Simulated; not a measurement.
C$_{7}$H$_{7}$, charge +1, singlet, at a GFN2-xTB geometry (a state made from the parent by changing its charge); CCSD/6-31G*.

The input:
Input:
```yaml
crystal:
  periodic: [false, false, false]
  atoms:
    - {symbol: C, position_ang: [2.34129826, -0.21655659, 0.05068225]}
    - {symbol: C, position_ang: [0.98372128, -0.09098855, 0.02129468]}
    - {symbol: C, position_ang: [0.36545783, 1.20304643, -0.09717360]}
    - {symbol: C, position_ang: [-0.99884820, 1.31494941, -0.12549295]}
    - {symbol: C, position_ang: [-1.79670657, 0.16618500, -0.03889343]}
    - {symbol: C, position_ang: [-1.22744224, -1.10903038, 0.07730028]}
    - {symbol: C, position_ang: [0.13419233, -1.24926119, 0.10798957]}
    - {symbol: H, position_ang: [2.99070435, 0.64507954, -0.01356934]}
    - {symbol: H, position_ang: [2.81836484, -1.18238495, 0.13931866]}
    - {symbol: H, position_ang: [0.99765768, 2.07642624, -0.16266020]}
    - {symbol: H, position_ang: [-1.46705020, 2.28376604, -0.21426102]}
    - {symbol: H, position_ang: [-2.87317149, 0.26575180, -0.06219574]}
    - {symbol: H, position_ang: [-1.86869580, -1.97522876, 0.14205189]}
    - {symbol: H, position_ang: [0.59215442, -2.22347469, 0.19707497]}
basis:
  gaussian:
    orbitals: 6-31G*
total_charge: 1
magnetization: {spin_polarized: false}
correlation: {method: ccsd}
accuracy: high
```

Task: Write the output that the program gives for this input, abridged.

Result: 
```
Functional definition: HF
2848 factors; integrals over basis functions are off by at most 3.0e-9 eV
mean field evaluation 1: about -7312.4958 eV, gradient 3.8e1 eV
mean field evaluation 2: about -7312.5110 eV, gradient 3.8e1 eV
mean field evaluation 4: about -7316.6775 eV, gradient 5.2e0 eV
mean field evaluation 8: about -7316.7626 eV, gradient 2.1e-1 eV
mean field evaluation 16: about -7316.0330 eV, gradient 1.6e1 eV
mean field -7316.76309384 eV, -268.8860842186 hartree, gradient 1.5e-8 eV, S^2 0.000000; 0 other end points of the search recorded, 0 dependent functions left out; unrestricted orbitals would lower it
7 core orbitals not correlated
reference -7316.76309384 eV, -268.8860842186 hartree; 17, 17 occupied and 95, 95 virtual orbitals, 2848 factors
second order -23.28093078 eV of doubles, -0.00000000 eV of singles
cycle   1  -23.60962180 eV  change   -3.3e-1 eV  update   1.3e-1
cycle   2  -24.35120949 eV  change   -7.4e-1 eV  update   4.1e-2
cycle   3  -24.52760962 eV  change   -1.8e-1 eV  update   2.1e-2
cycle   4  -24.52817195 eV  change   -5.6e-4 eV  update   6.3e-3
cycle   5  -24.52589746 eV  change    2.3e-3 eV  update   3.2e-3
cycle   6  -24.52575491 eV  change    1.4e-4 eV  update   9.0e-4
cycle   7  -24.52523650 eV  change    5.2e-4 eV  update   4.2e-4
cycle   8  -24.52508017 eV  change    1.6e-4 eV  update   1.3e-4
cycle   9  -24.52510591 eV  change   -2.6e-5 eV  update   7.5e-5
cycle  10  -24.52509103 eV  change    1.5e-5 eV  update   3.1e-5
cycle  11  -24.52508969 eV  change    1.3e-6 eV  update   1.7e-5
cycle  12  -24.52509831 eV  change   -8.6e-6 eV  update   5.9e-6
cycle  13  -24.52510264 eV  change   -4.3e-6 eV  update   1.7e-6
cycle  14  -24.52510374 eV  change   -1.1e-6 eV  update   5.7e-7
cycle  15  -24.52510393 eV  change   -1.9e-7 eV  update   2.1e-7
cycle  16  -24.52510399 eV  change   -5.4e-8 eV  update   1.4e-7
cycle  17  -24.52510398 eV  change    3.7e-9 eV  update   6.3e-8
cycle  18  -24.52510394 eV  change    4.8e-8 eV  update   3.8e-8
cycle  19  -24.52510376 eV  change    1.8e-7 eV  update   1.5e-7
cycle  20  -24.52510368 eV  change    8.0e-8 eV  update   4.4e-8
cycle  21  -24.52510369 eV  change   -6.7e-9 eV  update   1.2e-8
cycle  22  -24.52510369 eV  change   8.0e-10 eV  update   4.2e-9
Total energy: -7341.28819753 eV, -269.7873651554 hartree
```
